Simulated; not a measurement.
Species: Po+. Configuration: [Hg] 6p3.

All-electron calculation, scalar-relativistic Kohn-Sham, BLYP, spin-polarised, spherical densities, point nucleus; open shells are filled with parallel spins first (spin-orbit coupling, left out, can overturn this in heavy ions). Program: a radial shooting solver on a logarithmic mesh with Libxc functionals.

Energy parts (hartree):
part                       energy
total                 -22193.5315
kinetic                25278.3440
electron-nucleus      -55530.7581
Hartree                 8462.5588
exchange-correlation    -403.6762

Orbitals (lengths in bohr, moments of r in powers of bohr; <r^-3> diverges for s and p1/2):
| orbital | occ. | eigenvalue (hartree) | <r^-3> | <1/r> | <r^4> |
|---|---|---|---|---|---|
| 1s up | 1 | -3428.983 | - | 105.4 | 3.127e-07 |
| 1s down | 1 | -3428.981 | - | 105.4 | 3.127e-07 |
| 2s up | 1 | -619.1137 | - | 24.76 | 0.00004469 |
| 2s down | 1 | -619.1129 | - | 24.76 | 0.00004469 |
| 2p up | 3 | -527.9943 | 32590 | 21.54 | 0.00003776 |
| 2p down | 3 | -527.9930 | 32590 | 21.54 | 0.00003776 |
| 3s up | 1 | -150.4797 | - | 9.169 | 0.001597 |
| 3s down | 1 | -150.4785 | - | 9.169 | 0.001597 |
| 3p up | 3 | -124.5502 | 7632 | 8.241 | 0.001804 |
| 3p down | 3 | -124.5489 | 7632 | 8.241 | 0.001804 |
| 3d up | 5 | -98.95396 | 911.4 | 7.719 | 0.001385 |
| 3d down | 5 | -98.95279 | 911.4 | 7.719 | 0.001385 |
| 4s up | 1 | -35.21929 | - | 3.961 | 0.03429 |
| 4s down | 1 | -35.21735 | - | 3.961 | 0.03429 |
| 4p up | 3 | -26.72878 | 1903 | 3.546 | 0.04636 |
| 4p down | 3 | -26.72672 | 1903 | 3.546 | 0.04635 |
| 4d up | 5 | -17.16358 | 202.3 | 3.193 | 0.06132 |
| 4d down | 5 | -17.16127 | 202.3 | 3.193 | 0.06130 |
| 4f up | 7 | -6.66278 | 42.12 | 2.814 | 0.09152 |
| 4f down | 7 | -6.66018 | 42.12 | 2.814 | 0.09146 |
| 5s up | 1 | -6.62186 | - | 1.695 | 0.7662 |
| 5s down | 1 | -6.61631 | - | 1.695 | 0.7655 |
| 5p up | 3 | -4.20378 | 376.0 | 1.455 | 1.343 |
| 5p down | 3 | -4.19829 | 376.1 | 1.455 | 1.335 |
| 5d up | 5 | -1.52466 | 27.41 | 1.116 | 4.219 |
| 5d down | 5 | -1.51211 | 27.72 | 1.122 | 4.046 |
| 6s up | 1 | -0.93306 | - | 0.6345 | 31.52 |
| 6s down | 1 | -0.87939 | - | 0.6418 | 31.28 |
| 6p up | 3 | -0.49454 | 38.23 | 0.4829 | 92.54 |
| 6p down | 0 | -0.43636 | 37.54 | 0.4767 | 104.9 |

The highest occupied level is 6p up at -13.457 eV. Spin moment in Bohr magnetons: 3. For comparison, the ionisation energy in NIST's Atomic Spectra Database is 19 eV (semi-empirical). In exact Kohn-Sham theory the highest level is minus the ionisation energy, but local and semilocal functionals leave it too shallow, through self-interaction and a potential that decays too fast; potentials with the right tail come closer. The density falls to 0.001 e/bohr^3 at r = 4.34 bohr. Summed over all electrons, <r^2> = 62.34 bohr^2, which gives a Langevin (diamagnetic) susceptibility term of -49.4 x 10^-6 cm^3/mol.

Run time: the run behind this needed 0.27 s (wall time) on one thread (processor not recorded).
